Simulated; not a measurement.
Consider the redistribution: `[OH][SnH]([Cl])[Br]` + `O[SiH2]C=S` → `[OH][SnH]([OH])[Cl]` + `S=C[SiH2]Br`.

Gas-phase electronic energies from the program, PBE0-D4/def2-TZVP geometries. CBS: MP2 limit from def2 TZ/QZ plus the TZ coupled-cluster correction, frozen cores. DFT in def2-TZVPP. B3LYP here is the variant with VWN-RPA as its local correlation; programs differ in this. Elements past krypton have def2 core potentials. For Br, Sn outer-core shells are correlated without core-valence functions, which leaves a few kJ/mol of doubt a bond. Scalar relativity is left out up to krypton. One conformer a species, not always the lowest.

CCSD(T)/CBS gives +79.6 kJ/mol.

(1) Another level gave +78.2 kJ/mol. Which?
A. B3LYP-D4/def2-TZVPP
B. CCSD(T)/def2-TZVPP
C. BHLYP/def2-TZVPP
D. revPBE/def2-TZVPP

Largest T1 diagnostic among the species: 0.015.

Answers

(1) B. CCSD(T)/def2-TZVPP 78.2, B3LYP-D4 85.5, BHLYP 90.3, revPBE 73.0 kJ/mol.

From r2SCAN to r2SCAN0 (25 % exact exchange), in def2-TZVPP and without D4, ΔE moves by +3.7 kJ/mol. Leaving LDA and LC-ωPBE aside and taking each functional with its dispersion term where it has one, the values, not all of them listed here, spread over 16.4 kJ/mol, from revPBE-D4 to BHLYP-D4. LDA lies +9.6 kJ/mol from PBE without D4.

CCSD(T)/CBS has its own doubt, a few kJ/mol and more with outer-core shells, so smaller differences from it don't rank the levels.

Wall times of runs on species here (6 to 8 atoms): revPBE-D4/def2-TZVPP single point (4 runs), 1.8 to 3.4 s each; LC-wPBE/def2-TZVPP single point (3 runs), 2.5 to 4.5 s each; B3LYP-D4/def2-TZVPP single point (4 runs), 4.4 to 8 s each; PBE0-D4/def2-TZVP vibrational analysis (4 runs), 98 s to 3 min each. They ran on 2 to 4 threads of Arm Neoverse V1 (where recorded). Some hosts were shared, and the program was a development build.
